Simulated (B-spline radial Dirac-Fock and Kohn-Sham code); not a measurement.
# Photoemission from Cm⁵⁺ at 6030 eV, detector at θ = 30°, φ = 0°

System: the Cm⁵⁺ ion, [Rn] 5f5. These are calculated numbers from a radial atomic solver; the model is Dirac-Hartree-Slater photoionisation with a Latter tail; cross sections with all multipoles, angular parameters from the dipole term and its interference with E2. Thresholds are orbital energies of the model. For linearly polarised light dσ/dΩ = σ/(4π) [1 + β P₂(cos θ) + (δ + γ cos²θ) sin θ cos φ], with θ from the polarisation vector and φ the angle between the beam and the projection of the electron momentum on the plane normal to the polarisation. The dipole factor is 1 + βP₂ and the non-dipole term is the rest of the bracket. Open shells are filled statistically over j.

| subshell | threshold (eV) | σ (kb) | β | γ | δ | dipole factor | non-dipole term | dσ/dΩ (kb/sr) |
| --- | --- | --- | --- | --- | --- | --- | --- | --- |
| 3p1/2 | 6011.4 | 15.8 | 0.21 | -0.27 | 0.391 | 1.131 | +0.093 | 1.54 |
| 3p3/2 | 4893.5 | 43.9 | 1.20 | 0.24 | 0.045 | 1.748 | +0.114 | 6.51 |
| 3d3/2 | 4301.7 | 60.9 | 1.01 | -0.25 | 0.044 | 1.633 | -0.073 | 7.56 |
| 3d5/2 | 4079.5 | 80.4 | 1.14 | -0.13 | 0.044 | 1.715 | -0.026 | 10.8 |
| 4s | 1729.0 | 4.08 | 1.73 | 0.46 | -0.006 | 2.082 | +0.170 | 0.731 |
| 4p1/2 | 1558.2 | 5.38 | 1.67 | 0.06 | -0.013 | 2.043 | +0.016 | 0.882 |
| 4p3/2 | 1258.6 | 12.0 | 1.67 | -0.06 | 0.009 | 2.044 | -0.017 | 1.94 |
| 4d3/2 | 983.9 | 11.5 | 1.41 | 0.30 | 0.068 | 1.879 | +0.145 | 1.85 |
| 4d5/2 | 929.2 | 15.1 | 1.35 | 0.41 | 0.062 | 1.846 | +0.185 | 2.45 |
| 4f5/2 | 566.2 | 4.25 | 1.01 | 1.03 | 0.223 | 1.632 | +0.496 | 0.719 |
| 4f7/2 | 551.2 | 5.17 | 0.97 | 1.06 | 0.227 | 1.608 | +0.510 | 0.870 |
| 5s | 448.0 | 1.20 | 1.75 | 0.28 | -0.007 | 2.095 | +0.101 | 0.209 |
| 5p1/2 | 378.4 | 1.45 | 1.72 | 0.01 | -0.014 | 2.074 | -0.003 | 0.240 |
| 5p3/2 | 302.5 | 3.06 | 1.72 | -0.05 | 0.010 | 2.076 | -0.012 | 0.502 |
| 5d3/2 | 198.8 | 2.36 | 1.45 | 0.39 | 0.065 | 1.907 | +0.178 | 0.392 |
| 5d5/2 | 187.2 | 3.09 | 1.37 | 0.49 | 0.060 | 1.856 | +0.215 | 0.509 |
| 5f5/2 | 72.68 | 0.198 | 1.01 | 1.05 | 0.216 | 1.630 | +0.500 | 0.0336 |
| 5f7/2 | 70.86 | 0.239 | 0.97 | 1.08 | 0.220 | 1.604 | +0.514 | 0.0402 |
| 6s | 117.9 | 0.276 | 1.76 | 0.24 | -0.007 | 2.098 | +0.086 | 0.0480 |
| 6p1/2 | 95.40 | 0.298 | 1.73 | 0.01 | -0.014 | 2.080 | -0.005 | 0.0492 |
| 6p3/2 | 80.35 | 0.596 | 1.73 | -0.04 | 0.011 | 2.082 | -0.010 | 0.0983 |
